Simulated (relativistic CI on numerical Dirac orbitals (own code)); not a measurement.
Level scheme of Db I

Method of calculation: Dirac-Coulomb-Breit CI, orbitals from a KLI potential per configuration, a model potential for QED, valence Slater integrals scaled by 0.85, P86 correlation energy added to each configuration (own radial code, finite nucleus).

CI space (outside the closed core [Rn] 5f14): 6d3 7s2, 6d2 7s2 7p, 6d3 7s 7p, 6d4 7s, 6d5, 6d2 7s2 8s, 6d3 7s 7d, 6d2 7s2 8p, 6d2 7s2 9s, 6d2 7s2 7d, 6d2 7s2 6f, 6d2 7s2 9p, 6d2 7s2 8d, 6d 7s2 7p2, 7s2 7p3, 6d 7s 7p3, 7s2 7p2 8s, 6d 7s 7p2 7d, 7s2 7p2 8p, 6d3 7p2, 6d2 7p3, 6d2 7p2 8s, 6d2 7p2 8p. Double excitations out of closed p, d and f shells are left out; levels of such configurations are missing from the list, as are those of other unlisted configurations, and high levels can miss mixing partners. These lack a partner that the ground configuration has and come out too high: 6d2 7s2 9s, 6d2 7s2 7d, 6d2 7s2 6f, 6d2 7s2 9p, 6d2 7s2 8d.

The lowest level is 6d3 7s2 4F_3/2, with 70 % of that term; Hund's rules for 6d3 7s2 give 4F with J = 3/2, in agreement.

| No. | Configuration | Term | J | E (cm⁻¹) | % | Next component (%) |
| --- | --- | --- | --- | --- | --- | --- |
| 1 | 6d3 7s2 | 4F | 3/2 | 0.0 | 70 | 17 2D |
| 2 | 6d3 7s2 | 4F | 5/2 | 3328.2 | 85 | 7 2D |
| 3 | 6d2(3F) 7p | 4G° | 5/2 | 4365.3 | 52 | 30 2F° |
| 4 | 6d3 7s2 | 4P | 3/2 | 6010.0 | 49 | 21 2P |
| 5 | 6d3 7s2 | 4F | 7/2 | 6046.6 | 76 | 13 2G |
| 6 | 6d3 7s2 | 4P | 1/2 | 6431.9 | 67 | 14 2P |
| 7 | 6d3 7s2 | 4F | 9/2 | 7961.2 | 54 | 31 2G |
| 8 | 6d2(3F) 7p | 4F° | 3/2 | 9360.1 | 45 | 22 2D° |
| 9 | 6d3 7s2 | 4P | 5/2 | 10204.4 | 73 | 11 6d4 7s 4P |
| 10 | 6d2(3F) 7p | 2D° | 5/2 | 11314.5 | 26 | 18 4G° |
| 11 | 6d2(3P) 7p | 2S° | 1/2 | 11397.1 | 31 | 23 4P° |
| 12 | 6d2(3F) 7p | 4G° | 7/2 | 11467.4 | 66 | 10 2F° |
| 13 | 6d3 7s2 | 2G | 7/2 | 11590.0 | 71 | 15 4F |
| 14 | 6d2(1D) 7p | 2D° | 3/2 | 11823.8 | 30 | 30 4D° |
| 15 | 6d2(3P) 7p | 4D° | 1/2 | 11968.5 | 46 | 21 6d3 7s 7p 4D° |
| 16 | 6d3 7s2 | 2D | 3/2 | 12070.7 | 42 | 23 4P |
| 17 | 6d3 7s2 | 2H | 9/2 | 13261.8 | 48 | 28 4F |
| 18 | 6d3 7s2 | 2P | 1/2 | 13936.7 | 73 | 11 4P |
| 19 | 6d3 7s2 | 2D | 5/2 | 14490.5 | 72 | 13 6d4 7s 2D |
| 20 | 6d2(3F) 7p | 4F° | 5/2 | 14670.8 | 38 | 11 6d3 7s 7p 4F° |
| 21 | 6d3(4F) 7s<5F> 7p | 6G° | 3/2 | 15360.4 | 37 | 21 6d2 7s2 7p 4D° |
| 22 | 6d2(3F) 7p | 4G° | 9/2 | 16733.2 | 33 | 24 2G° |
| 23 | 6d4(5D) 7s | 6D | 1/2 | 17931.1 | 89 | 5 4P |
| 24 | 6d3 7s2 | 2F | 5/2 | 18048.1 | 68 | 11 6d4 7s 2F |
| 25 | 6d2(3F) 7p | 4F° | 7/2 | 18074.8 | 36 | 17 4D° |
| 26 | 6d3 7s2 | 2H | 11/2 | 18249.1 | 94 | 2 6d4 7s 2H |
| 27 | 6d3(4F) 7s<5F> 7p | 6G° | 5/2 | 18430.0 | 47 | 21 6d2 7s2 7p 4D° |
| 28 | 6d3(4F) 7s<5F> 7p | 6G° | 3/2 | 18507.3 | 40 | 17 6d2 7s2 7p 4F° |
| 29 | 6d2(3F) 7p | 4D° | 1/2 | 18636.6 | 71 | 12 6d3 7s 7p 4D° |
| 30 | 6d4(5D) 7s | 6D | 3/2 | 18654.5 | 89 | 4 4P |
| 31 | 6d3 7s2 | 2F | 7/2 | 19133.2 | 75 | 12 6d4 7s 2F |
| 32 | 6d3 7s2 | 2G | 9/2 | 19479.2 | 43 | 38 2H |
| 33 | 6d2(3P) 7p | 4P° | 3/2 | 19818.9 | 24 | 14 2P° |
| 34 | 6d4(5D) 7s | 6D | 5/2 | 19924.3 | 95 | 1 4D |
| 35 | 6d3 7s2 | 2P | 3/2 | 20122.1 | 55 | 18 2D |
| 36 | 6d3(4F) 7s<5F> 7p | 6G° | 5/2 | 20264.0 | 19 | 19 6d2 7s2 7p 2F° |
| 37 | 6d2(3F) 7p | 2F° | 7/2 | 21049.9 | 24 | 24 2G° |
| 38 | 6d4(5D) 7s | 6D | 7/2 | 21373.6 | 94 | 3 4F |
| 39 | 6d3(4F) 7s<5F> 7p | 6G° | 7/2 | 21378.8 | 41 | 23 6d2 7s2 7p 4D° |
| 40 | 6d2(1D) 7p | 2D° | 3/2 | 21505.9 | 23 | 17 4P° |
| 41 | 6d2(3F) 7p | 4G° | 9/2 | 22088.5 | 44 | 19 2G° |
| 42 | 6d2(1D) 7p | 2F° | 5/2 | 22311.4 | 30 | 22 4D° |
| 43 | 6d2(1D) 7p | 2F° | 7/2 | 23047.7 | 24 | 22 4D° |
| 44 | 6d4(5D) 7s | 6D | 9/2 | 23058.6 | 89 | 7 4F |
| 45 | 6d2(3P) 7p | 2S° | 1/2 | 23516.2 | 23 | 17 4P° |
| 46 | 6d2(3F) 7p | 4D° | 3/2 | 24137.4 | 26 | 17 6d3 7s 7p 6F° |
| 47 | 6d2(3F) 7p | 4F° | 7/2 | 24434.4 | 30 | 23 2G° |
| 48 | 6d2(3P) 7p | 4P° | 5/2 | 24883.6 | 24 | 23 4D° |
| 49 | 6d3(4F) 7s<5F> 7p | 6G° | 9/2 | 25190.4 | 36 | 22 6d2 7s2 7p 4F° |
| 50 | 6d3(4F) 7s<5F> 7p | 6F° | 1/2 | 25458.1 | 64 | 12 6d2 7s2 7p 4D° |
| 51 | 6d3(4F) 7s<5F> 7p | 6G° | 9/2 | 25483.8 | 33 | 16 6d2 7s2 7p 4F° |
| 52 | 6d2(3P) 7p | 4S° | 3/2 | 26171.8 | 37 | 31 6d3 7s 7p 6F° |
| 53 | 6d3 7s2 | 2D | 3/2 | 26250.9 | 64 | 13 6d4 7s 2D |
| 54 | 6d2(3F) 7p | 4G° | 11/2 | 26381.3 | 51 | 14 6d3 7s 7p 4G° |
| 55 | 6d2(3F) 7p | 2F° | 5/2 | 26768.3 | 45 | 8 4P° |
| 56 | 6d3(4F) 7s<5F> 7p | 6F° | 3/2 | 27167.9 | 27 | 18 6d2 7s2 7p 4S° |
| 57 | 6d2(1G) 7p | 2F° | 7/2 | 27626.1 | 24 | 21 4D° |
| 58 | 6d3(4F) 7s<5F> 7p | 6F° | 5/2 | 28016.2 | 55 | 12 6d2 7s2 7p 4D° |
| 59 | 6d3 7s2 | 2D | 5/2 | 28432.1 | 61 | 10 2F |
| 60 | 6d3(4P) 7s<5P> 7p | 6D° | 1/2 | 28626.6 | 69 | 13 6d2 7s2 7p 4P° |
| 61 | 6d2(3F) 7p | 2D° | 5/2 | 28940.6 | 34 | 15 4D° |
| 62 | 6d2(1G) 7p | 2G° | 7/2 | 29032.1 | 30 | 19 2F° |
| 63 | 6d3(4P) 7s<5P> 7p | 6D° | 3/2 | 29557.8 | 31 | 19 6d2 7s2 7p 2P° |
| 64 | 6d3(4P) 7s<5P> 7p | 6D° | 3/2 | 29599.9 | 45 | 10 6d2 7s2 7p 4P° |
| 65 | 6d3(4F) 7s<5F> 7p | 6D° | 1/2 | 29704.4 | 82 | 11 4P° |
| 66 | 6d3(4F) 7s<5F> 7p | 6F° | 7/2 | 29888.4 | 44 | 16 6d2 7s2 7p 4D° |
| 67 | 6d3(4F) 7s<5F> 7p | 6G° | 11/2 | 29891.4 | 49 | 25 6d2 7s2 7p 4G° |
| 68 | 6d4(3H) 7s | 4H | 7/2 | 30394.8 | 60 | 22 4G |
| 69 | 6d3(4F) 7s<5F> 7p | 6D° | 3/2 | 30645.0 | 61 | 9 6d2 7s2 7p 2P° |
| 70 | 6d4(3H) 7s | 4H | 9/2 | 31157.5 | 57 | 26 4G |

Energies count from the lowest computed level; ° marks odd parity. Percentages are summed over parent terms; the parents shown are those of the largest component, closed shells are left out there, and <> holds an intermediate term.

The mean weight of the leading LS term, summed over parents, in these 70 levels is 51 %, and that of the leading jj configuration (from the same eigenvectors) 48 %.

Correlation outside the listed configurations is missing or only estimated: errors of thousands of cm⁻¹ between configurations and terms are usual at this charge. Rates and lifetimes follow the computed energies and can be off by large factors. The fine structure of a lone outer electron comes out too small, for d and f at times inverted, and misplaced configurations move strength between like terms.

LS names give the leading component of a level, which can be under half, so a name can repeat, a term be missing and a line seem to break the LS rules.

The calculation behind this needed 7.9 s (wall time) on one thread of Arm Neoverse N1. The host was shared with other jobs, which can slow a run.
